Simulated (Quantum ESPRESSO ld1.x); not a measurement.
Lr+, configuration [Rn] 5f14 7s1 7p1 (not the ground configuration). Calculated with ld1.x of Quantum ESPRESSO 7.5: Dirac Kohn-Sham, PW91, spin-unpolarised, spherical densities, point nucleus; open shells fill j = l - 1/2 first.

Unscreened Slater integrals over Kohn-Sham orbitals (cm^-1). Large and small components are both included. Empty in this configuration: 6d3/2.

integral,value
"F0(7p1/2,7p1/2)",51120
"F0(7p1/2,7s1/2)",55911
"G1(7p1/2,7s1/2)",36211
"F0(7p1/2,5f7/2)",65781
"G4(7p1/2,5f7/2)",2396.6
"F0(7p1/2,5f5/2)",65910
"G2(7p1/2,5f5/2)",2555.4
"F0(7p1/2,6d3/2)",59353
"G1(7p1/2,6d3/2)",22055
"F0(7s1/2,7s1/2)",62990
"F0(7s1/2,5f7/2)",79914
"G3(7s1/2,5f7/2)",4164.9
"F0(7s1/2,5f5/2)",80127
"G3(7s1/2,5f5/2)",3885.6
"F0(7s1/2,6d3/2)",68986
"G2(7s1/2,6d3/2)",27378
"F0(5f7/2,5f7/2)",198790
"F2(5f7/2,5f7/2)",98025
"F4(5f7/2,5f7/2)",63951
"F6(5f7/2,5f7/2)",46964
"F0(5f7/2,5f5/2)",202050
"F2(5f7/2,5f5/2)",99749
"F4(5f7/2,5f5/2)",65135
"G2(5f7/2,5f5/2)",99548
"G4(5f7/2,5f5/2)",65029
"G6(5f7/2,5f5/2)",47784
"F0(5f7/2,6d3/2)",101940
"F2(5f7/2,6d3/2)",29526
"G3(5f7/2,6d3/2)",11637
"G5(5f7/2,6d3/2)",8735.1
"F0(5f5/2,5f5/2)",205460
"F2(5f5/2,5f5/2)",101660
"F4(5f5/2,5f5/2)",66469
"F0(5f5/2,6d3/2)",102340
"F2(5f5/2,6d3/2)",28620
"G1(5f5/2,6d3/2)",14047
"G3(5f5/2,6d3/2)",10676
"F0(6d3/2,6d3/2)",80012
"F2(6d3/2,6d3/2)",41112

Cost: the calculation behind this took 1.3 s of wall time on one thread (processor not recorded).
